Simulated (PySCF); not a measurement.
Compounds:

A. SMILES C/C(=C/C=O)O[SiH2]CF
B. SMILES FC(F)Cc1ccno1
C. `O=P1(C2CC2)CCOCC1`

Spectrum 1. 1H NMR (400 MHz, computed): δ 4.36 (m, 2H), 4.18 (m, 2H), 1.57 (m, 2H), 1.51 (m, 2H), 0.88 (m, 2H), 0.61 (m, 2H), 0.37 (m, 1H). 13C{1H} NMR (computed): δ 67.8 (CH2), 34.6 (CH2), 12.2 (CH), 1.6 (CH2).

Spectrum 2. 1H NMR (400 MHz, computed): δ 8.29 (m, 1H), 6.44 (m, 1H), 6.26 (m, 1H), 3.47 (m, 2H). 13C{1H} NMR (computed): δ 173.1 (C), 154.3 (CH), 121.2 (CH), 112.5 (CH), 37.8 (CH2).

Spectrum 3. 1H NMR (400 MHz, computed): δ 10.20 (d, 1H), 5.40 (d, 1H), 5.28 (m, 2H), 5.26 (m, 2H), 2.18 (s, 3H). 13C{1H} NMR (computed): δ 191.0 (CH), 172.7 (C), 119.2 (CH), 76.4 (CH2), 23.4 (CH3).

[PySCF: shieldings: GIAO PBE0/pcSseg-1; coordinates at the GFN2-xTB level; single conformer; rapidly exchanging positions averaged; no solvent model; relativity neglected]

Scale: TMS for 1H and 13C (reference shieldings calculated alike). Splittings of carbon signals by F and P are missing where no couplings were computed. Where no couplings were computed, multiplicities follow the n + 1 count of equivalent neighbours, and m marks all less simple cases (inequivalent or close neighbours, rings, F or P nearby). Shifts are as computed. Against solution values, carbons near 30 ppm lie about +3 ppm off and those near 130 ppm about +5 ppm. Of 1211 compounds with measured shifts, 218 miss one by over three times the rms of a fit or turn the order of signals round; such compounds aren't used in these exercises.

Match each spectrum to its structure.

Results:

1–C, 2–B, 3–A.

- Spectrum 1 (C): 4 13C signals; δC 67.8 is an sp3 CH2 bonded to O; δC 12.2 is a three-membered-ring carbon.
- Spectrum 2 (B): 5 13C signals; δC 154.3 is an aromatic CH next to a ring nitrogen; δC 121.2 is an sp3 CH bonded to 2 F.
- Spectrum 3 (A): 5 13C signals; δC 191.0 is an aldehyde carbonyl carbon; δC 172.7 is an alkene carbon bearing oxygen.

Cost: 3 timed runs behind this (PBE0/pcSseg-1 NMR shielding; inputs of 14 to 23 atoms) took 38 to 53 s of wall time each, on one thread of Arm Neoverse V2 or Intel Xeon 6975P-C (where recorded). Some hosts were shared with other jobs.
